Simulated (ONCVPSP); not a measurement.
## Transferability test, ONCV potential for Bi

ONCVPSP 4.0.1 input, shortened (lines: element, Z, core and valence counts, functional; n l f; lmax; l rc ep ncon nbas qcut; lloc lpopt rc5 dvloc0; l nproj debl; icmod fcfact rcfact), PBE, non-relativistic:

```
  Bi 83.00   12    3        4      upf
    1    0    2.00
    2    0    2.00
    2    1    6.00
    3    0    2.00
    3    1    6.00
    3    2   10.00
    4    0    2.00
    4    1    6.00
    4    2   10.00
    4    3   14.00
    5    0    2.00
    5    1    6.00
    5    2   10.00
    6    0    2.00
    6    1    2.75
    2
    0    1.85    0.00    4    7    3.00
    1    2.05    0.00    4    7    3.40
    2    1.75    0.00    3    8    8.00
    4    4    1.55   -1.00
    0    3    2.90
    1    3    1.30
    2    2    2.30
    1    0.65    0.00
```

Energies are relative to the spin-unpolarised reference configuration 5d10 6s2 6p2.75; without spin polarisation the order of configurations can differ from experiment.

```json
{"valence configuration": "5d10 6s2 6p3", "charge": "0", "ΔE all-electron (eV)": "-1.382", "error AE − PS (meV)": "0.0"}
{"valence configuration": "5d10 6s2 6p2", "charge": "+1", "ΔE all-electron (eV)": "6.647", "error AE − PS (meV)": "-0.3"}
{"valence configuration": "5d10 6s2 6p1", "charge": "+2", "ΔE all-electron (eV)": "21.836", "error AE − PS (meV)": "-2.6"}
{"valence configuration": "5d10 6s1 6p4", "charge": "0", "ΔE all-electron (eV)": "5.310", "error AE − PS (meV)": "-2.1"}
```

Note: ghosts flagged at negative energy: s at -118.4 eV, p at -86.8 eV; GHOST(+) flagged for s at 163.4 eV, p at 258.1 eV. A true bound ghost makes a file unfit for plane-wave use.

The ONCVPSP run behind this took 5.2 s of wall time on one thread (processor not recorded).
